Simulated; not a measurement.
Geometry optimisation, DFT PBE, scalar-relativistic, plane waves, PAW.

Input:

```yaml
accuracy: low
crystal:
  lattice:
    - [5.501291, 0.0, 0.0]
    - [2.750645, 4.764258, 0.0]
    - [0.0, 0.0, 17.737678]
  atoms:
    - { symbol: Pd, position: [0.0, 0.0, 0.0563772] }
    - { symbol: Pd, position: [0.5, 0.0, 0.0563772] }
    - { symbol: Pd, position: [0.0, 0.5, 0.0563772] }
    - { symbol: Pd, position: [0.5, 0.5, 0.0563772] }
    - { symbol: Pd, position: [0.1666667, 0.1666667, 0.1829942] }
    - { symbol: Pd, position: [0.6666667, 0.1666667, 0.1829942] }
    - { symbol: Pd, position: [0.1666667, 0.6666667, 0.1829942] }
    - { symbol: Pd, position: [0.6666667, 0.6666667, 0.1829942] }
    - { symbol: Pd, position: [-0.1666667, 0.3333333, 0.3096113] }
    - { symbol: Pd, position: [0.3333333, 0.3333333, 0.3096113] }
    - { symbol: Pd, position: [-0.1666667, 0.8333333, 0.3096113] }
    - { symbol: Pd, position: [0.3333333, 0.8333333, 0.3096113] }
    - { symbol: Pd, position: [0.0, 0.0, 0.4362283] }
    - { symbol: Pd, position: [0.5, 0.0, 0.4362283] }
    - { symbol: Pd, position: [0.0, 0.5, 0.4362283] }
    - { symbol: Pd, position: [0.5, 0.5, 0.4362283] }
    - { symbol: Al, position: [0.765284, 0.7200564, 0.5692785] }
    - { symbol: Cl, position: [0.3983622, 0.7019995, 0.5867836] }
    - { symbol: Cl, position: [1.1502568, 0.3531456, 0.5867836] }
    - { symbol: Cl, position: [0.7472331, 1.105024, 0.5867836] }
basis:
  ecutwfc: 420.0
kpoints:
  mp_grid: { grid: [3, 3, 1] }
hamiltonian:
  xc: pbe
  pseudopotentials: { kind: paw, paw: { folder: soft_1 } }
scf:
  occupations: { method: fermi_dirac, width: 0.15 }
  lower_state_search: "off"
relax:
  f_tol: 0.08
  max_steps: 25
  adjacent_minimum: "off"
  constraints: [{ sites: [0, 1, 2, 3] }]
```

Run as:

```bash
$ dft run input.yaml --threads 4 --pin off --max-ram 10240MiB --backend cpu --events-out ev --progress --plain --runs-dir out
```

**Question.** Where does it end, and by what steps?

**Answer.** The forces met the threshold. The force dipped under the threshold on the way, but the program's further checks kept it going. Limits of this set-up: coarse k mesh, thin slab, slab without dipole correction, no dispersion correction for a molecule that may bind weakly, a typed lattice constant that wasn't relaxed here, low accuracy level. After 15 steps the energy has fallen by 1.323 eV; Cl20 moved furthest, 1.86 Å. Joined: Pd13–Cl19 (3.63 → 2.62 Å).

```tsv
step	energy less start (eV)	largest force component (eV/Å)	accepted
0	0.0000	1.317	yes
1	-0.3873	0.733	yes
2	-0.5433	0.241	yes
3	-0.6180	0.430	yes
4	-0.7531	0.656	yes
5	-0.8720	0.524	yes
6	-0.9849	0.253	yes
7	-1.1102	0.313	yes
8	-1.2265	0.269	yes
9	-1.2945	0.079	yes
10	-1.2945	0.079	yes
11	-1.3044	0.150	yes
12	-1.3099	0.237	yes
13	-1.3193	0.073	yes
14	-1.3193	0.075	yes
15	-1.3231	0.040	yes
```

```xyz
20
Lattice="5.5013 0.0000 0.0000 2.7506 4.7643 0.0000 0.0000 0.0000 17.7377" Properties=species:S:1:pos:R:3
Pd 0.000 0.000 1.000
Pd 2.751 0.000 1.000
Pd 1.375 2.382 1.000
Pd 4.126 2.382 1.000
Pd 1.384 0.806 3.288
Pd 4.135 0.804 3.294
Pd 2.757 3.191 3.297
Pd 5.509 3.188 3.303
Pd 0.006 1.606 5.580
Pd 2.764 1.600 5.566
Pd 1.392 3.986 5.624
Pd 4.140 3.995 5.585
Pd -0.003 0.034 7.913
Pd 2.783 0.018 7.943
Pd 1.400 2.419 7.879
Pd 4.120 2.418 7.892
Al 5.894 3.306 10.013
Cl 3.818 2.651 10.353
Cl 6.604 1.075 10.049
Cl 6.591 4.172 11.811
```

Whether the end is a true minimum wasn't checked by a vibrational analysis.

Time of the run: 3.6 min on 4 threads of Arm Neoverse V1, with other jobs on the host, peak memory 1.8 GiB.
